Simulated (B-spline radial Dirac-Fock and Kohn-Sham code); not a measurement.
Level of theory: ΔSCF Dirac-Fock with Breit, self-energy and vacuum polarisation, finite nucleus, configuration average; a radial finite-basis atomic code. Free atoms and ions in their tabulated ground configurations, energies from the vacuum level.

**Question.** Order these levels by binding energy, lowest first.
A. Pb⁵⁺ 1s
B. Dy⁶⁺ 1s
C. Bi⁷⁺ 1s
D. Pa⁺ 1s
E. Np³⁺ 1s
F. Yb⁵⁺ 1s

**Answer.** B (53884.8 eV), F (61408.4 eV), A (88070.6 eV), C (90632.1 eV), D (112606.7 eV), E (118694.7 eV).

**Question.** Order these levels by binding energy, lowest first.
A. Nb³⁺ 3p3/2
B. Mn³⁺ 2p3/2
C. Ta 4s
D. Hf⁴⁺ 4s
E. Pa⁶⁺ 5p1/2
F. Hf⁵⁺ 4s

**Answer.** E (327.2 eV), A (406.2 eV), C (578.6 eV), D (593.1 eV), F (620.4 eV), B (695.5 eV).

**Question.** Order these levels by binding energy, lowest first.
A. Ta⁶⁺ 3p1/2
B. Nb 2p3/2
C. Eu⁵⁺ 3s
D. Kr⁷⁺ 2p3/2
E. Pu³⁺ 4p1/2
F. Au⁷⁺ 3s

**Answer.** E (1425.4 eV), D (1801.0 eV), C (1888.0 eV), B (2376.8 eV), A (2571.4 eV), F (3556.6 eV).

**Question.** Order these levels by binding energy, lowest first.
A. Rn⁴⁺ 1s
B. Au⁺ 1s
C. Hg²⁺ 1s
D. Pt²⁺ 1s
E. Fr⁴⁺ 1s
F. Pr³⁺ 1s

**Answer.** F (42024.1 eV), D (78421.3 eV), B (80735.8 eV), C (83125.1 eV), A (98445.3 eV), E (101174.6 eV).

Values without a named source are computed, but for edge energies of neutral atoms, which are taken from tables.
